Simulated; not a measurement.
Reactions of CH$_{3}$FOSi (`O=C[SiH2]F`).

Calculated with an electronic-structure code (gas phase, PBE0-D4/def2-TZVP geometries, no zero-point term in ΔE). CBS: MP2 limit from def2 TZ/QZ plus the TZ coupled-cluster correction, frozen cores. This one scheme is used for every species. def2 core potentials past Kr. For Br, Ge, Sn outer-core shells are correlated without core-valence functions, which leaves a few kJ/mol of doubt a bond. Scalar relativity is left out up to krypton. One conformer a species, not always the lowest.

Task: Order these by ΔE at CCSD(T)/CBS, lowest first. (Estimate.)
A. `O=C[SiH2]F` + `[OH][GeH3]` → `F[SiH2][O][GeH3]` + `C=O`
B. `O=C[SiH2]F` + HCl → `F[SiH2]Cl` + `C=O`
C. `O=C[SiH2]F` + CH₃NH₂ → `CN[SiH2]C=O` + H–F
D. `O=C[SiH2]F` + HBr → `O=C[SiH2]Br` + H–F
E. `O=C[SiH2]F` + `N[SiH2][SiH3]` → `F[SiH2]N[SiH2][SiH3]` + `C=O`
F. `O=C[SiH2]F` + `[OH][SnH3]` → `O=C[O][SnH3]` + `F[SiH3]`
G. `O=C[SiH2]F` + `CCOC(O)F` → `OC(F)O[SiH2]F` + `CCC=O`
H. `O=C[SiH2]F` + `B[C@@H](F)[C@H](O)F` → `BC(F)[SiH2]F` + `O=CC(O)F`

Result: G (-200.2 kJ/mol), A (-152.8 kJ/mol), B (-124.6 kJ/mol), E (-103.7 kJ/mol), F (-88.9 kJ/mol), H (-33.4 kJ/mol), D (+31.6 kJ/mol), C (+72.2 kJ/mol).

Largest T1 diagnostic: 0.017, for `O=C[O][SnH3]`.

Wall times of runs on species here: PBE0-D4/def2-TZVP vibrational analysis (16 runs), 1.2 s to 2.4 min each. They ran on 2 to 4 threads of various AMD EPYC, Arm Neoverse and Intel Xeon processors (where recorded). Some shared hosts; development build.
